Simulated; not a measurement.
Exchange energies: the exact (Fock) value of the Kohn-Sham orbitals and density-functional approximations, as 100 (|E| - |E exact|)/|E exact|, negative where the magnitude is too small. Species: B3+ [He]; Ru3+ [Kr] 4d5; P4+ [Ne] 3s1; Lr+ [Rn] 5f14 7s2. All-electron calculation, non-relativistic Kohn-Sham, PBE, spin-polarised, spherical densities, point nucleus. Program: a radial shooting solver on a logarithmic mesh with Libxc functionals. Every spin shell is full or empty, so the densities are truly spherical. Functionals are evaluated on that one density, not self-consistently.

functional            B3+      Ru3+       P4+       Lr+
exact (hartree)  -2.88981  -128.350  -21.2992  -519.616
LDA                -14.05     -5.18     -8.38     -3.35
B88                 -0.51     0.00     -0.03     +0.08
PBE                 -1.70     -0.47     -0.61     -0.30
revPBE              -0.23     -0.31     -0.12     -0.23
PW91                -1.40     -0.05     -0.20     +0.07
WC                  -3.71     -0.95     -1.72     -0.52
AM05               -10.84     -4.79     -7.23     -3.20
SOGGA               -6.26     -2.43     -3.72     -1.59
APBE                -0.13     +0.30     +0.56     +0.23
r2SCAN              +0.20     -0.09     +0.04     -0.22
MS2                 +0.27     -0.56     +0.13     -0.65

Time and hardware: 4 timed runs behind this needed 0.08 to 0.39 s of wall time each, on one thread (processor not recorded).
